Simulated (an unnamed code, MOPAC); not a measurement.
(HSiO1.5)8 cube, neutral singlet in the gas phase. The geometry has Oh symmetry (within 0.05 Å) and had no frequency check at the DFT level, so a distortion to lower symmetry isn't ruled out.

Cartesian coordinates (Å):
```xyz
28

Si     2.2557     0.0000     1.5950
Si     0.0000     2.2557     1.5950
Si    -2.2557     0.0000     1.5950
Si     0.0000    -2.2557     1.5950
Si     2.2557     0.0000    -1.5950
Si     0.0000     2.2557    -1.5950
Si    -2.2557     0.0000    -1.5950
Si     0.0000    -2.2557    -1.5950
O      1.3592     1.3592     1.9222
O      1.3592    -1.3592     1.9222
O      2.7184     0.0000     0.0000
O     -1.3592     1.3592     1.9222
O      0.0000     2.7184     0.0000
O     -1.3592    -1.3592     1.9222
O     -2.7184     0.0000     0.0000
O      0.0000    -2.7184     0.0000
O      1.3592     1.3592    -1.9222
O      1.3592    -1.3592    -1.9222
O     -1.3592     1.3592    -1.9222
O     -1.3592    -1.3592    -1.9222
H      3.4641     0.0000     2.4495
H      0.0000     3.4641     2.4495
H     -3.4641     0.0000     2.4495
H      0.0000    -3.4641     2.4495
H      3.4641     0.0000    -2.4495
H      0.0000     3.4641    -2.4495
H     -3.4641     0.0000    -2.4495
H      0.0000    -3.4641    -2.4495
```
Charge 0, spin multiplicity 1.

All levels are single points at this geometry (PBE-D3(BJ)/def2-SVP); Pople sets use spherical d functions. Orbital energies aren't observables, and empty levels follow the basis.

```
level                           HOMO (eV)  LUMO (eV)  gap (eV)  dipole (D)  vertical IE, Delta-SCF (eV)
------------------------------  ---------  ---------  --------  ----------  ---------------------------
PBE-D3(BJ)/def2-SVP in unnamed      -7.20      -0.38      6.83        0.00                         9.25
PBE0-D3(BJ)/def2-SVP in unnamed     -8.94       0.45      9.39        0.00                        10.36
AM1 in MOPAC                       -11.00       0.87     11.87        0.00                            –
PM3 in MOPAC                        -7.67       2.27      9.94        0.00                            –
PM6 in MOPAC                       -11.42      -0.01     11.41        0.00                            –
PM7 in MOPAC                       -10.95       0.07     11.02        0.00                            –
```

The unnamed code is a program for electronic structure.
